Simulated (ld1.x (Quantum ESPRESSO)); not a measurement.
Transferability test, PAW potential for palladium (Pd)

* Element: palladium (Pd)
* Generator: ld1.x (Quantum ESPRESSO) 7.5
* Type: PAW
* Functional: BLYP
* Relativity: scalar-relativistic
* Frozen core: [Ar] 3d10
* Valence charge: 18
* Reference configuration: 4s2 4p6 4d8 5s0 5p0 (charge +2)
* Partial waves: 4s (bound): rcut 1.20, rcutus 1.60 bohr; 5s (bound, empty): rcut 1.20, rcutus 1.60 bohr; 4p (bound): rcut 1.60, rcutus 1.80 bohr; 5p (bound, empty): rcut 1.60, rcutus 1.80 bohr; 4d (bound): rcut 1.30, rcutus 1.65 bohr; 4d channel at -1.3 Ry: rcut 1.30, rcutus 1.65 bohr
* Local potential: all-electron potential smoothed inside 1.55 bohr (lloc = -1)
* Core correction: Bessel-smoothed model core inside 1.25 bohr
* Augmentation charge: BESSEL, radius 1.20 bohr

Energies are relative to the spin-unpolarised reference configuration 4s2 4p6 4d8 5s0 5p0; without spin polarisation the order of configurations can differ from experiment. The frozen-core shift is the all-electron ΔE with the core orbitals held at their reference shape minus the fully relaxed ΔE.

Its overlap operator is not positive definite in a basis up to 400 Ry (lowest eigenvalue p -1.32), so the file is unfit for use: the generalised eigenproblem breaks down once the basis is large enough, and its test numbers describe a broken file.

```csv
valence configuration,charge,ΔE all-electron (eV),error AE − PS (meV),frozen-core shift (meV)
4s2 4p6 4d10 5s0 5p0,0,-29.824,-33,+3.0
4s2 4p6 4d9 5s0 5p0,+1,-20.745,-16,+1.7
4s2 4p6 4d7 5s0 5p0,+3,34.252,-51,-1.0
4s2 4p6 4d9 5s1 5p0,0,-28.461,-3.4,-0.2
4s2 4p6 4d9.5 5s0 5p0,+0.5,-26.604,-27,+2.5
4s2 4p6 4d9 5s0 5p1,0,-24.692,-1.5,+0.7
4s2 4p6 4d6 5s0 5p0,+4,83.460,-291,+1.6
```

Levels in the configuration 4s2 4p6 4d7 5s0 5p0:

```csv
level,all-electron (eV),pseudo (eV)
4s,-125.938,-126.176
4p,-91.280,-91.448
4d,-41.515,-41.632
```

ld1.x printed “convergence not achieved” for 7 of the counted tests; their residual had stalled under 1e-8, short of the target of 1e-14. A variational frozen-core shift is positive and of second order in the change. This column holds negative values, so the frozen-core run of ld1.x carries numerical noise or an error of first order here, and the column gives no more than the rough size of the effect.

The ghost test of this file was not conclusive.

Run time: the run behind this took 12 s of wall time on one thread (processor not recorded).
